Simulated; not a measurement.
Two members of one family (Series Cp2HfX2), computed with an electronic-structure code in the gas phase; def2 core potentials for Hf, no spin–orbit coupling. Binding counts from free atoms in the multiplicity of their measured ground term, without zero-point energy. Names give formal oxidation states. The structures are stationary points that may keep the symmetry of their start.

First: HfCp2(OH)2 (singlet, charge 0, PBE-D4/def2-SVP geometry).

```xyz
25

Hf   -0.348   -0.302   -0.251
C     0.976   -0.214    1.938
C     0.657   -1.583    1.725
C    -0.759   -1.730    1.838
C    -1.312   -0.450    2.129
C    -0.244    0.494    2.176
H     1.982    0.223    1.929
H     1.364   -2.385    1.482
H    -1.318   -2.663    1.699
H    -2.373   -0.218    2.276
H    -0.344    1.567    2.380
C    -0.070    1.030   -2.426
C     1.154    0.325   -2.243
C     1.789    0.834   -1.072
C     0.964    1.877   -0.546
C    -0.184    1.992   -1.376
H    -0.812    0.852   -3.213
H     1.541   -0.481   -2.878
H     2.751    0.498   -0.665
H     1.183    2.485    0.341
H    -1.029    2.674   -1.226
O    -0.123   -2.126   -1.047
H    -0.186   -2.271   -2.007
O    -2.273    0.050   -0.681
H    -2.984   -0.478   -0.280
```

```tsv
level	HOMO (eV)	LUMO (eV)	gap (eV)	binding per atom (eV)
PBE-D4/def2-SVP	-5.52	-1.03	4.49	5.14
PBE-D4/def2-TZVP	-5.52	-1.08	4.44	5.08
r2SCAN-D4/def2-TZVP	-5.71	-0.89	4.82	4.96
r2SCANh-D4/def2-TZVP	-6.10	-0.56	5.54	4.93
PBE0-D4/def2-TZVP	-6.54	-0.18	6.37	4.98
```

Metal–donor distances: 10 × C 2.56 to 2.57 Å, 2 × O 2.00 Å.

Second: HfCp2(CN)2 (singlet, charge 0, PBE-D4/def2-SVP geometry).

Cartesian coordinates in Å:
```
Hf -0.380 0.051 0.146
C 0.847 -0.882 -1.834
C -0.245 -0.134 -2.360
C -1.455 -0.797 -1.983
C -1.110 -1.949 -1.221
C 0.315 -1.995 -1.112
H 1.911 -0.651 -1.969
H -0.178 0.790 -2.947
H -2.470 -0.461 -2.228
H -1.810 -2.667 -0.779
H 0.894 -2.764 -0.585
C 1.942 0.158 1.050
C 1.099 0.142 2.198
C 0.338 1.350 2.204
C 0.732 2.128 1.076
C 1.711 1.387 0.350
H 2.662 -0.621 0.770
H 1.024 -0.665 2.938
H -0.428 1.623 2.940
H 0.334 3.112 0.802
H 2.224 1.719 -0.561
C -1.822 1.692 -0.329
N -2.595 2.547 -0.579
C -1.478 -1.228 1.615
N -2.062 -1.884 2.401
```

Task: What does the change do? Estimate second minus first.

Result: 
| level | Δ HOMO (eV) | Δ LUMO (eV) | Δ gap (eV) | Δ binding per atom (eV) |
| --- | --- | --- | --- | --- |
| PBE-D4/def2-SVP | -1.23 | -2.51 | -1.28 | 0.29 |
| PBE-D4/def2-TZVP | -1.24 | -2.51 | -1.27 | 0.30 |
| r2SCAN-D4/def2-TZVP | -1.24 | -2.59 | -1.35 | 0.25 |
| r2SCANh-D4/def2-TZVP | -1.23 | -2.62 | -1.38 | 0.24 |
| PBE0-D4/def2-TZVP | -1.23 | -2.60 | -1.37 | 0.27 |

Metal–donor distances: 12 × C 2.24 to 2.54 Å.

Timing: 22 timed runs behind this (inputs of 25 atoms) needed 2.1 to 17 s of wall time each (median 4.6 s), on 2 to 4 threads of AMD EPYC 7R13 or AMD EPYC 9R45, plus one NVIDIA H100 GPU for 13 of the runs. Of these: PBE-D4/def2-TZVP single point (5 runs), 3.5 to 4.6 s each on 2 to 4 threads, plus one NVIDIA H100 GPU for 4 of the runs; PBE0-D4/def2-TZVP single point (5 runs), 2.6 to 8.5 s each on 2 to 4 threads, plus one NVIDIA H100 GPU for 4 of the runs; r2SCAN-D4/def2-TZVP single point (3 runs), 4.3 to 7 s each on 2 to 4 threads, plus one NVIDIA H100 GPU for 2 of the runs; PBE-D4/def2-SVP relaxation (2 runs), 13 to 17 s each on 2 to 4 threads, plus one NVIDIA H100 GPU for one of the runs. Each time covers all that its run computed. The hosts and some GPUs were shared with other jobs. The program was a development build.
